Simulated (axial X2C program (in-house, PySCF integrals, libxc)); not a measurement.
Values are calculated unless marked as measured or tabulated.
**DsS⁺: input and output of an EOM-IP-CCSD run**

Program: an in-house all-electron X2C program for linear molecules (integrals from PySCF).

Input and command:
```json
{"zs": [110, 16], "q": 1, "bas": ["dyall-cv3z", "dyall-av3z"], "r0": 2.1, "eom": "ip", "rq": 0, "thr": -2.0, "nmax": 95, "grid": [1, 0.96, 1.045, 0.92, 1.09, 1.15]}
```
```bash
python soeom_b.py task.json out
```

Keys: zs atomic numbers; q charge; bas basis sets; r0 starting distance in Å; eom kind of EOM run; rq charge at which the geometry is sought; thr threshold in hartree for freezing inner shells (an s shell follows its p shell); nmax most natural virtual spinors; grid distances as factors.

Output at R = 2.073 Å (near the PBE0 minimum at charge 0 of the determinant lowest at the starting distance; the state shown can have its own minimum elsewhere), reference DsS:

```
two-component X2C + atomic mean field  HF
basis functions 283  fitting functions 1258  grid points 5081
iter        total energy     max residual
   1     -45348.421291788     3.00e+01
   2     -45354.303284944     4.72e-02
   3     -45354.317528829     6.40e-02
   4     -45354.346182704     2.72e-03
   5     -45354.346741256     1.51e-03
   6     -45354.346978810     1.30e-03
   7     -45354.347099297     7.04e-04
   8     -45354.347253018     4.70e-04
   9     -45354.347334011     3.04e-04
  10     -45354.347363378     1.85e-04
  11     -45354.347375369     9.64e-05
  12     -45354.347377706     3.65e-05
  13     -45354.347377936     1.45e-05
  14     -45354.347377990     7.46e-06
  15     -45354.347378017     4.97e-06
  16     -45354.347378023     1.92e-06
  17     -45354.347378023     9.48e-07
converged
one-electron -61869.90221679  Coulomb 16829.83606382  exact exchange -705.11912468  xc functional 0.00000000  nuclear repulsion 449.27732331  atomic mean-field constant -58.43942368
correlated 16  virtual 314  natural virtual 94  E(MP2) -0.543245445  MP2 remainder -0.043496813
iter   CCSD correlation   residual
   1     -0.453622422   2.75e-01
   2     -0.477080819   1.48e-01
   3     -0.483675643   4.87e-02
   4     -0.484957578   2.29e-02
   5     -0.485355236   1.16e-02
   6     -0.485481117   5.47e-03
   7     -0.485516814   3.10e-03
   8     -0.485579147   1.65e-03
   9     -0.485563615   9.20e-04
  10     -0.485576602   4.26e-04
  11     -0.485569319   1.91e-04
  12     -0.485573382   9.80e-05
  13     -0.485572427   5.32e-05
  14     -0.485573738   3.07e-05
  15     -0.485573891   1.52e-05
  16     -0.485573919   8.94e-06
  17     -0.485573869   4.66e-06
  18     -0.485573830   2.84e-06
  19     -0.485573772   1.88e-06
  20     -0.485573794   1.23e-06
  21     -0.485573752   8.02e-07
  22     -0.485573760   4.84e-07
(T) -0.029959071  T1 0.0535  D1 0.1251  max T2 0.100
EOM-IP-CCSD roots
2*Omega      energy/Eh   energy/eV  one-particle weight
    1       0.34537251      9.3981      0.942
    1       0.41496498     11.2918      0.920
    1       0.48489139     13.1946      0.875
    1       0.51715261     14.0724      0.004
    3       0.40939075     11.1401      0.917
    3       0.47575678     12.9460      0.869
    3       0.50366111     13.7053      0.025
    5       0.35349783      9.6192      0.914
```
T1 in the output is the amplitude norm over the root of the electron number; divide by √2 for the Lee–Taylor value.

Reference electrons by ω block (each with its −ω partner): 1/2: 35, 3/2: 18, 5/2: 8, 7/2: 2. Root energies count from the CCSD energy of the reference. The reference has large amplitudes (orbital relaxation or multireference character). The reference need not be the lowest state of its species. All roots sought are printed; those with a small one-particle weight need a further excitation, are placed far too high, and may in truth lie low or lowest. Inner shells are frozen, and levels at this size can be off by some tenths of an eV.

The calculation behind this (2 atoms in its input) took 18 s on one thread of Arm Neoverse V2. The host was shared with other jobs.
